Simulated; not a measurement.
`C[O][In]([CH3])[NH2]` + H₂Te → `[CH3][In]([NH2])[TeH]` + CH₃OH at 600 K and 1 bar (ligand exchange at the In–O bond).

Program: an electronic-structure code. Geometries: PBE0-D4/def2-TZVP. ΔE: electronic, gas phase. CCSD(T)/CBS is the MP2 limit (def2-TZVPP, def2-QZVPP) plus CCSD(T) − MP2 in def2-TZVPP, frozen cores. This one scheme is used for every species. def2 core potentials past Kr. For In, Te outer-core shells are correlated without core-valence functions, which leaves a few kJ/mol of doubt a bond. One conformer a species, not always the lowest.

| species | CCSD(T)/CBS energy (Eh) | H − E (kJ/mol) | S (J/(mol·K)) |
| --- | --- | --- | --- |
| `C[O][In]([CH3])[NH2]` | -400.62362 | 343.2 | 533.9 |
| H₂Te | -268.91024 | 52.9 | 255.0 |
| `[CH3][In]([NH2])[TeH]` | -553.95599 | 245.0 | 506.1 |
| CH₃OH | -115.61712 | 163.6 | 277.3 |

H − E and S are ideal-gas, rigid-rotor, harmonic terms from PBE0-D4/def2-TZVP, for one conformer and one mirror image of each species. 1 Eh = 2625.50 kJ/mol, R = 8.31446 J/(mol·K).

Q: By hand: ΔE, ΔH, ΔS and ΔG.

A: ΔE = (-553.95599) + (-115.61712) − (-400.62362) − (-268.91024) = -0.03925 Eh = -103.1 kJ/mol. Δ(H − E) = 245.0 + 163.6 − 343.2 − 52.9 = 12.5, so ΔH = -90.6 kJ/mol. ΔS = 506.1 + 277.3 − 533.9 − 255.0 = -5.5 J/(mol·K). ΔG = -90.6 − 600 × (-5.5)/1000 = -87.3 kJ/mol.

Q: By hand: the equilibrium constant, and the temperature at which ΔG would vanish if ΔH and ΔS stayed fixed.

A: log₁₀ K = −ΔG/(RT ln 10) = 7.6. ΔG = 0 at ΔH/ΔS = 16473 K, far beyond where these terms or the molecules hold.

The number of gas molecules stays the same, so ΔS is small and ΔH decides. A doubt of 5 kJ/mol in ΔE shifts log₁₀ K by 0.4 here. Other conformers and mirror images would add mixing entropy, several J/(mol·K) or more a flexible species. Modes under 60 cm⁻¹, often nearly free rotors, make the harmonic entropy too high. These are equilibria of isolated gas molecules and say nothing of rates. Largest T1 diagnostic: 0.015 (customary marks: 0.02 for closed shells, 0.045 for open ones).

Wall-clock times of runs on species here (3 to 13 atoms): PBE0-D4/def2-TZVPP single point (4 runs), 0.25 to 9 s each on 2 threads, plus one NVIDIA H100 GPU for one of the runs; MP2/def2-QZVPP single point (2 runs), 13 to 15 s each on one NVIDIA H100 GPU, with 2 threads; PBE0-D4/def2-TZVP relaxation (4 runs), 1.4 to 85 s each on 2 threads, plus one NVIDIA H100 GPU for 2 of the runs; PBE0-D4/def2-TZVP vibrational analysis (4 runs), 1.5 s to 2.6 min each on 2 threads, plus one NVIDIA H100 GPU for 2 of the runs. The processor was AMD EPYC 7R13 (where recorded). Some hosts and some GPUs were shared, so the times are rough. The program was a development build.
